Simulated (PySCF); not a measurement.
A geometry optimisation on `[O+]#[C-]->[Au][SiH3]` (Au(CO)(SiH3)).

Method: PBE0-D3(BJ)/def2-SVP geometry optimisation, gas phase, def2 core potentials past Kr (PySCF 2.14.0). Start geometry: GFN2-xTB. The input is one job of a driver script: a line of settings, then coordinates in Å.

Input:
```
{"job": {"xc": "PBE0", "basis": "def2-SVP", "d3": "d3bj", "grid": 1, "maxiter": 30, "shake": 0.03, "kind": "geom"}, "charge": 0, "multiplicity": 1}
Au     0.107780     0.591700     0.888910
C     -0.201470     0.329160     2.895230
O     -0.469590    -0.661200     3.395160
Si     0.221700     0.034090    -1.391710
H      1.435430     0.201020    -2.022180
H     -0.825240     0.795850    -2.232340
H     -0.176750    -1.392620    -1.601630
```

Estimate the output.

```
step   0  E = -539.92913391  max force = 0.059312
step   1  E = -539.94075892  max force = 0.017077
step   2  E = -539.94343281  max force = 0.008470
step   3  E = -539.94588000  max force = 0.008472
step   4  E = -539.94709574  max force = 0.006326
step   5  E = -539.94791666  max force = 0.002485
step   6  E = -539.94821195  max force = 0.002675
step   7  E = -539.94830504  max force = 0.001462
step   8  E = -539.94833594  max force = 0.003287
step   9  E = -539.94834145  max force = 0.000316
optimisation converged
```

Energies in Eh; «max force» is the largest Cartesian gradient component in Eh/bohr.

How much energy does the optimisation release, in kJ/mol?

E(step 0) − E(last step) = 0.019208 Eh, which is 50.4 kJ/mol.

Give the first gradient maximum in eV/Å.

With 1 Eh/bohr = 51.422 eV/Å, 3.050 eV/Å.

Main results: final energy -539.94834 Eh after 9 steps; dipole 3.56 D.

Give the final coordinates.

0.496 Å rms from the input after alignment:
```
atom  x, y, z in Å
Au1   -0.0633   -0.0013    0.8507
C2    -0.2383    0.0641    2.8769
O3    -0.3333    0.1078    4.0006
Si4    0.1456   -0.0587   -1.5272
H5     1.5238    0.3185   -1.9843
H6    -0.8044    0.8889   -2.1981
H7    -0.1382   -1.4212   -2.0873
```

How long does this job take on Arm Neoverse V1, one thread, no GPU, shared host? And the peak memory of the process?

About 41 s, with 0.37 GiB resident at the peak, the Python interpreter and its libraries included.
Labels such as C1 count atoms from 1, the log's own numbers from 0.
